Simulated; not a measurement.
Species: Po XXXVIII. Configuration: [Kr] 4d10 4f1.

Method: scalar-relativistic Kohn-Sham, PBEsol, spin-polarised, spherical densities, finite nucleus; open shells are filled with parallel spins first (spin-orbit coupling, left out, can overturn this in heavy ions); Fermi nuclear charge, rms radius 5.5628 fm; computed with a radial shooting solver on a logarithmic mesh with Libxc functionals.

Energy parts (hartree):
| part | energy |
|---|---|
| total | -21404.5595 |
| kinetic | 24450.0263 |
| electron-nucleus | -50871.5463 |
| Hartree | 5352.6037 |
| exchange-correlation | -335.6432 |

Orbitals (lengths in bohr, moments of r in powers of bohr; <r^-3> diverges for s and p1/2):
orbital  occ.  eigenvalue (hartree)  <r^-3>
1s up       1             -3479.291       -
1s down     1             -3479.291       -
2s up       1             -673.3161       -
2s down     1             -673.3135       -
2p up       3             -582.7335   32540
2p down     3             -582.7314   32540
3s up       1             -204.9648       -
3s down     1             -204.9058       -
3p up       3             -179.1008    7714
3p down     3             -179.0403    7719
3d up       5             -153.6888   920.3
3d down     5             -153.6424   920.9
4s up       1             -84.75934       -
4s down     1             -84.67955       -
4p up       3             -75.60463    2301
4p down     3             -75.52980    2298
4d up       5             -65.71739   263.3
4d down     5             -65.64233   262.9
4f up       1             -55.80801   63.17
4f down     0             -55.71895   63.11
5s up       0             -45.43545       -
5s down     0             -45.39890       -
5p up       0             -41.56640   897.0
5p down     0             -41.53335   895.4

The highest occupied level is 4f up at -1518.6 eV. The electron density at the nucleus is 3.481e+06 e/bohr^3 (large components only). For comparison, the ionisation energy in NIST's Atomic Spectra Database is 1570 eV (theoretical). In exact Kohn-Sham theory the highest level is minus the ionisation energy; the functional's error, spin-orbit coupling or QED terms that a run lacks, the filling of open shells and the uncertainty of a tabulated value can all part the two.

Time and hardware: the calculation behind this took 0.22 s (wall time) on one thread (processor not recorded).
